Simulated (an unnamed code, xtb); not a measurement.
System: HgCl$_{2}$, net charge 0, singlet state. SMILES: [Cl][Hg][Cl]

Atoms: Hg1, Cl2, Cl3. Bonds: Hg1-Cl2, Hg1-Cl3.

Optimised bond lengths (Å) and angles (degrees) at several levels: GFN-FF with xtb; GFN1-xTB with xtb; GFN2-xTB with xtb; SVWN5/def2-TZVP with the unnamed code; PBE/def2-TZVP with the unnamed code; PBE0/def2-TZVP with the unnamed code; wB97X-V/def2-TZVP with the unnamed code.

| coordinate | GFN-FF | GFN1-xTB | GFN2-xTB | SVWN5/def2-TZVP | PBE/def2-TZVP | PBE0/def2-TZVP | wB97X-V/def2-TZVP |
|---|---|---|---|---|---|---|---|
| Hg1-Cl2 | 2.327 | 2.285 | 2.301 | [?] | 2.276 | 2.257 | 2.254 |
| Cl2-Hg1-Cl3 | 180.0 | 180.0 | 179.4 | [?] | 180.0 | 180.0 | 180.0 |

Question: Some entries are withheld; supply them.

Answer: 
- Hg1-Cl2, SVWN5/def2-TZVP: 2.232
- Cl2-Hg1-Cl3, SVWN5/def2-TZVP: 180.0
